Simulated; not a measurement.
Pd XIV, 33 electrons, occupied as [Ar] 3d10 4s2 4p3 (the NIST ground configuration). All-electron calculation, scalar-relativistic Kohn-Sham, LDA (Slater exchange, Perdew-Wang correlation), spin-polarised, spherical densities, point nucleus; open shells are filled with parallel spins first (spin-orbit coupling, left out, can overturn this in heavy ions). Program: a radial shooting solver on a logarithmic mesh with Libxc functionals.

Normalised radial functions P(r) = r R(r), r in bohr:

r          3d up
0.001585  0.0000
0.002309  0.0000
0.003336  0.0001
0.004858  0.0003
0.007075  0.0009
0.01031   0.0027
0.01501   0.0075
0.02169   0.0201
0.03158   0.0531
0.046     0.1320
0.067     0.3024
0.09758   0.6186
0.1421    1.0850
0.2053    1.5432
0.2991    1.7009
0.4356    1.3360
0.6344    0.6757
0.9239    0.1866
1.335     0.0227
1.944     0.0007
2.832     0.0000

3d up: eigenvalue -615.21 eV, 0 radial nodes, <r> = 0.353 bohr, 90 % of the charge inside 0.558 bohr.

Run time: the run behind this took 0.21 s of wall time on one thread (processor not recorded).
